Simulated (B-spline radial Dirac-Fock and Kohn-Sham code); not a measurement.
**Core-hole lifetimes of Ra²⁺**

System: Ra²⁺, configuration [Xe] 4f14 5d10 6s2 6p6, inside a Watson sphere of charge -2 and radius 2.2 Å (a model of the Madelung potential; inside it an electron's potential energy is raised by 13.1 eV).

Level of theory: independent-particle radiative and Coulomb Auger rates from relativistic LDA hole-state orbitals, with Dirac-Fock energies; a B-spline atomic structure program.

Partial widths are in eV. Coster-Kronig decay leaves a hole in the same principal shell; its rates are the weakest part of the model, often 1.5 to 2.5 times too large and more for N holes. Holes without an open Auger channel, or with an unreliable SCF state, are not listed.

| hole | radiative | Auger | Coster-Kronig | total | fluorescence yield | lifetime (fs) |
| --- | --- | --- | --- | --- | --- | --- |
| 1s | 75.9 | 1.92 | 0 | 77.8 | 0.975 | 0.00846 |
| 2s | 1.96 | 2.17 | 11.2 | 15.4 | 0.127 | 0.0428 |
| 2p1/2 | 3.38 | 3.07 | 0.826 | 7.27 | 0.465 | 0.0905 |
| 2p3/2 | 2.90 | 4.36 | 0 | 7.26 | 0.399 | 0.0907 |
| 3s | 0.0872 | 1.51 | 17.9 | 19.5 | 0.00448 | 0.0338 |
| 3p1/2 | 0.0957 | 1.62 | 12.5 | 14.2 | 0.00672 | 0.0463 |
| 3p3/2 | 0.105 | 2.18 | 8.79 | 11.1 | 0.00950 | 0.0594 |
| 3d3/2 | 0.132 | 2.96 | 0.202 | 3.29 | 0.0402 | 0.200 |
| 3d5/2 | 0.123 | 3.15 | 0 | 3.27 | 0.0377 | 0.201 |
| 4s | 0.00448 | 0.352 | 13.6 | 14.0 | 0.000321 | 0.0471 |
| 4p1/2 | 0.00587 | 0.382 | 12.9 | 13.3 | 0.000441 | 0.0494 |
| 4p3/2 | 0.00410 | 0.427 | 8.72 | 9.15 | 0.000448 | 0.0719 |
| 4d3/2 | 0.00314 | 0.534 | 5.63 | 6.17 | ? | ? |
| 4d5/2 | 0.00250 | 0.611 | 5.68 | 6.29 | 0.000397 | 0.105 |
| 4f5/2 | 6.94e-05 | 0.113 | 0 | 0.113 | 0.000614 | 5.83 |
| 4f7/2 | 6.36e-05 | 0.115 | 0 | 0.115 | 0.000551 | 5.71 |

Question: What are the fluorescence yield and the lifetime of the 4d3/2 hole?

Answer: The yield is the radiative width over the total, 0.000509, and the lifetime is ħ/Γ = 0.107 fs.

Values without a named source are computed, but for edge energies of neutral atoms, which are taken from tables.
